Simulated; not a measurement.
Reactions of GeH$_{9}$N$_{3}$Si (`N[SiH2][NH][GeH2][NH2]`).

Computed with an electronic-structure code on PBE0-D4/def2-TZVP structures; ΔE is electronic, products minus reactants. CCSD(T)/CBS adds triple-zeta CCSD(T) − MP2 to the extrapolated MP2 energy (def2 sets, frozen cores). This one scheme is used for every species. DFT in def2-TZVPP. Open shells (•) are unrestricted, without spin–orbit coupling. For Br, Ge outer-core shells are correlated without core-valence functions, which leaves a few kJ/mol of doubt a bond. Scalar relativity is left out up to krypton. Each species was taken in one conformer, which may not be the lowest.

```json
{"reaction": "`N[SiH2][NH][GeH2][NH2]` + CH₃NH₂ → `CN[SiH2]N` + `[NH2][GeH2][NH2]`", "PBE-D4 (kJ/mol)": "12", "ωB97X-V (kJ/mol)": "13", "CCSD(T)/CBS(def2) (kJ/mol)": "14"}
{"reaction": "`N[SiH2][NH][GeH2][NH2]` + `NB(F)Br` → `[NH2][GeH2][NH][SiH](N)F` + `NBBr`", "PBE-D4 (kJ/mol)": "-43", "ωB97X-V (kJ/mol)": "-47", "CCSD(T)/CBS(def2) (kJ/mol)": "-52"}
{"reaction": "`N[SiH2][NH][GeH2][NH2]` + ethanol → `CCO[SiH2]N` + `[NH2][GeH2][NH2]`", "PBE-D4 (kJ/mol)": "-32", "ωB97X-V (kJ/mol)": "-36", "CCSD(T)/CBS(def2) (kJ/mol)": "-34"}
{"reaction": "`N[SiH2][NH][GeH2][NH2]` + `FCS` → `[NH2][GeH2][S]CF` + `N[SiH2]N`", "PBE-D4 (kJ/mol)": "-42", "ωB97X-V (kJ/mol)": "-33", "CCSD(T)/CBS(def2) (kJ/mol)": "-32"}
{"reaction": "`N[SiH2][NH][GeH2][NH2]` + `N[Si](O)(O)O` → `N[SiH2]O[Si](N)(O)O` + `[NH2][GeH2][NH2]`", "PBE-D4 (kJ/mol)": "-52", "ωB97X-V (kJ/mol)": "-54", "CCSD(T)/CBS(def2) (kJ/mol)": "-52"}
{"reaction": "`N[SiH2][NH][GeH2][NH2]` + `N[SiH](N)F` → `[NH2][GeH2][NH][SiH](N)F` + `N[SiH2]N`", "PBE-D4 (kJ/mol)": "-6", "ωB97X-V (kJ/mol)": "-5", "CCSD(T)/CBS(def2) (kJ/mol)": "-4"}
{"reaction": "`N[SiH2][NH][GeH2][NH2]` + `[NH2][GeH2][NH2]` → `[NH2][GeH2][NH][GeH2][NH2]` + `N[SiH2]N`", "PBE-D4 (kJ/mol)": "-2", "ωB97X-V (kJ/mol)": "-3", "CCSD(T)/CBS(def2) (kJ/mol)": "-3"}
{"reaction": "`N[SiH2][NH][GeH2][NH2]` → `[NH2][GeH2][NH2]` + `N[SiH]`", "PBE-D4 (kJ/mol)": "217", "ωB97X-V (kJ/mol)": "239", "CCSD(T)/CBS(def2) (kJ/mol)": "233"}
{"reaction": "`N[SiH2][NH][GeH2][NH2]` → `[NH][GeH2][NH2]`• + `N[SiH2]`•", "PBE-D4 (kJ/mol)": "459", "ωB97X-V (kJ/mol)": "485", "CCSD(T)/CBS(def2) (kJ/mol)": "497"}
{"reaction": "`N[SiH2][NH][GeH2][NH2]` + `C=N` → `C=[N][GeH2][NH2]` + `N[SiH2]N`", "PBE-D4 (kJ/mol)": "12", "ωB97X-V (kJ/mol)": "15", "CCSD(T)/CBS(def2) (kJ/mol)": "17"}
```

Largest T1 diagnostic: 0.015, for `N[SiH2]`•.

Wall times of runs on species here (5 to 15 atoms): PBE-D4/def2-TZVPP single point (21 runs), 0.85 to 9.5 s each on 2 to 4 threads, plus one NVIDIA H100 GPU for 4 of the runs; wB97X-V/def2-TZVPP single point (21 runs), 2.2 to 16 s each on 2 to 4 threads, plus one NVIDIA H100 GPU for 4 of the runs; CCSD(T)/def2-TZVPP single point (21 runs), 2.5 s to 6.5 min each on 2 to 4 threads, plus one NVIDIA H100 GPU for 6 of the runs; PBE0-D4/def2-TZVP vibrational analysis (14 runs), 11 s to 1.8 min each on 2 to 4 threads. They ran on various AMD EPYC and Arm Neoverse processors (where recorded). Some hosts and some GPUs were shared with other jobs. The program was a development build.
